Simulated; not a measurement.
Mulliken charges of C$_{2}$H$_{3}$BrFN (`N=C(Br)CF`) from r2SCAN/def2-TZVPP (PBE0-D4/def2-TZVP geometry).

| atom | x (Å) | y (Å) | z (Å) | charge (e) |
| --- | --- | --- | --- | --- |
| N1 | -1.219 | -0.219 | 0.952 | -0.247 |
| C2 | -0.112 | 0.102 | 0.481 | 0.051 |
| Br3 | 1.297 | 0.955 | 1.481 | -0.095 |
| C4 | 0.265 | -0.210 | -0.939 | 0.193 |
| F5 | 0.895 | 0.844 | -1.542 | -0.221 |
| H6 | -1.325 | -0.011 | 1.942 | 0.184 |
| H7 | 0.941 | -1.071 | -0.945 | 0.058 |
| H8 | -0.650 | -0.448 | -1.485 | 0.077 |

Task: By hand: the dipole of these point charges (1 e Å = 4.8032 D).

Result: Σ q r = (-0.214, -0.357, -0.004) e Å, of length 0.416 e Å = 2.00 D.

Task: How does the dipole of the full density compare? (An estimate is asked.)

Result: the program gave: (-0.080, -0.246, 0.084) e Å, 1.31 D; the point charges give 1.53 times that, at 22° from its direction.

Point charges leave out the atoms' own dipoles, such as those of lone pairs, and Mulliken's split depends on the basis, so the two needn't agree.

Wall-clock times of runs on this molecule (8 atoms): PBE0-D4/def2-TZVPP single point, 1.9 s; PBE0-D4/def2-TZVP relaxation, 24 s; PBE0-D4/def2-TZVP vibrational analysis, 79 s. They ran on 4 threads of AMD EPYC 7R13. The hosts were shared, and the program was a development build.
